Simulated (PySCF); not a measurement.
Compound: In(PH3)Me3, C₃H₁₂InP.
Z-matrix (Å and degrees, PBE0-D3(BJ)/def2-SVP geometry), rows numbered from 1:
```
In
P   1  2.8888
H   2  1.4212  1  120.93
H   2  1.4212  1  120.53  3  -120.79
H   2  1.4211  1  119.61  3   119.76
C   1  2.1839  2   95.04  3    58.80
H   6  1.1017  1  109.71  2   176.39
H   6  1.1007  1  111.51  2    57.25
H   6  1.1007  1  111.39  2   -64.47
C   1  2.1828  2   95.08  3   -61.45
H  10  1.1018  1  109.57  2   178.00
H  10  1.1007  1  111.49  2    59.03
H  10  1.1006  1  111.58  2   -62.86
C   1  2.1840  2   93.92  3   178.63
H  14  1.1008  1  111.46  2    57.68
H  14  1.1006  1  111.61  2   -64.12
H  14  1.1019  1  109.77  2   176.57
```

Computed, not measured: TDDFT PBE0/def2-SVPD, vertical, gas phase, core orbitals frozen in the response, def2 core potentials past Kr (PySCF). Spin–orbit coupling is left out.

Question: What does the calculation give for the low-lying excited states?

Answer: 

```json
{"state": "S1", "λ (nm)": "220.6", "E (eV)": "5.62", "f": "0.061", "main configurations (H = HOMO, L = LUMO)": "H-1/H→L (83%), H-1/H→L+3 (15%)"}
{"state": "S2", "λ (nm)": "220.3", "E (eV)": "5.63", "f": "0.063", "main configurations (H = HOMO, L = LUMO)": "H-1/H→L (83%), H-1/H→L+3 (15%)"}
{"state": "S3", "λ (nm)": "219.1", "E (eV)": "5.66", "f": "0.0019", "main configurations (H = HOMO, L = LUMO)": "H-1/H→L+3 (≥74%), H-1/H→L (≥10%)"}
{"state": "S4", "λ (nm)": "219.0", "E (eV)": "5.66", "f": "0.0014", "main configurations (H = HOMO, L = LUMO)": "H-1/H→L+3 (≥77%)"}
{"state": "S5", "λ (nm)": "215.9", "E (eV)": "5.74", "f": "0.011", "main configurations (H = HOMO, L = LUMO)": "H-1/H→L+1/L+2 (≥93%)"}
{"state": "S6", "λ (nm)": "215.5", "E (eV)": "5.75", "f": "0.021", "main configurations (H = HOMO, L = LUMO)": "H-1/H→L+1/L+2 (≥76%)"}
{"state": "S7", "λ (nm)": "215.0", "E (eV)": "5.77", "f": "0.034", "main configurations (H = HOMO, L = LUMO)": "H-1/H→L+1/L+2 (≥84%)"}
{"state": "S8", "λ (nm)": "214.7", "E (eV)": "5.77", "f": "0.0027", "main configurations (H = HOMO, L = LUMO)": "H-1/H→L+1/L+2 (≥87%)"}
{"state": "S9", "λ (nm)": "178.3", "E (eV)": "6.95", "f": "0.116", "main configurations (H = HOMO, L = LUMO)": "H-2→L (64%), H-1/H→L+4 (≥17%), H-1/H→L+5 (≥13%)"}
```

Triplets (Tamm–Dancoff): T1 5.30 eV, H-1/H→L (≥52%), H-1/H→L+3 (≥19%); T2 5.30 eV, H-1/H→L (≥54%), H-1/H→L+3 (≥20%); T3 5.47 eV, H-1/H→L+3 (≥62%), H-1/H→L+1/L+2 (≥12%), H-1/H→L (≥11%); T4 5.47 eV, H-1/H→L+3 (≥66%), H-1/H→L (≥15%).

The lowest singlet level (S1/S2) lies at 5.62 eV (221 nm, ultraviolet) and is of moderate strength. The lowest level is also the most intense of those listed (f = 0.124 summed). S1/S2, S3/S4 and S7/S8 lie within about 0.01 eV of each other in each set. Löwdin shares by element: HOMO (one of a set within 0.03 eV) carbon 56% or more, indium 19%, hydrogen 5% or more (atoms not listed hold the other 21%); LUMO indium 40%, hydrogen 16% or more, phosphorus 13% (atoms not listed hold the other 31%). Orbital energies (eV): HOMO-3 -10.30, HOMO-2 -8.26, HOMO-1 -6.70, HOMO -6.69, LUMO -0.18, LUMO+1 0.04, LUMO+2 0.05. The listed states span 1.33 eV, and the widest gap between neighbours is 1.18 eV (S8 to S9). Orbitals of the list HOMO-3 to LUMO+2 that lie within 0.01 eV of each other are written together with a slash and their weights summed (≥ marks a lower bound); for degenerate orbitals outside that list single weights are arbitrary. Only the lowest 10 singlets were computed, as vertical energies without vibronic structure. The highest level found (7.01 eV, f 0.0006 so far) is left out, since the window may have cut off a degenerate partner.

Timing: the TDDFT PBE0/def2-SVPD run behind this (17 atoms in its input) took 48 s of wall time on one thread of Arm Neoverse V1, with a peak memory of 0.93 GiB. The host was shared with other jobs, which can slow a run.
